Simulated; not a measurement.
Reactions of `C[SiH](Cl)CN`.

Gas-phase electronic energies from the program, PBE0-D4/def2-TZVP geometries. CCSD(T)/CBS is the MP2 limit (def2-TZVPP, def2-QZVPP) plus CCSD(T) − MP2 in def2-TZVPP, frozen cores. This one scheme is used for every species. One conformer a species, not always the lowest.

Question: Order these by ΔE at CCSD(T)/CBS, lowest first. (Best estimate.)
A. `C[SiH](Cl)CN` + H–F → `C[SiH](Cl)CF` + NH₃
B. `C[SiH](Cl)CN` + HCl → `NC[SiH](Cl)Cl` + CH₄
C. `C[SiH](Cl)CN` + `C=C=O` → `NCC=C=O` + `C[SiH2]Cl`
D. `C[SiH](Cl)CN` + H₂S → `C[SiH](S)Cl` + CH₃NH₂
E. `C[SiH](Cl)CN` + `N=C(O)Cl` → `C/N=C(/O)Cl` + `NC[SiH2]Cl`
F. `C[SiH](Cl)CN` → `CCN[SiH2]Cl`

Answer: B (-100.1 kJ/mol), D (-66.9 kJ/mol), F (-30.4 kJ/mol), A (+24.8 kJ/mol), C (+36.8 kJ/mol), E (+74.1 kJ/mol).

Largest T1 diagnostic: 0.016, for `C=C=O`.

Wall-clock times of runs on species here: PBE0-D4/def2-TZVP vibrational analysis (14 runs), 1.2 s to 3.1 min each. They ran on 2 to 4 threads of various AMD EPYC, Arm Neoverse and Intel Xeon processors (where recorded). Some shared hosts; development build.
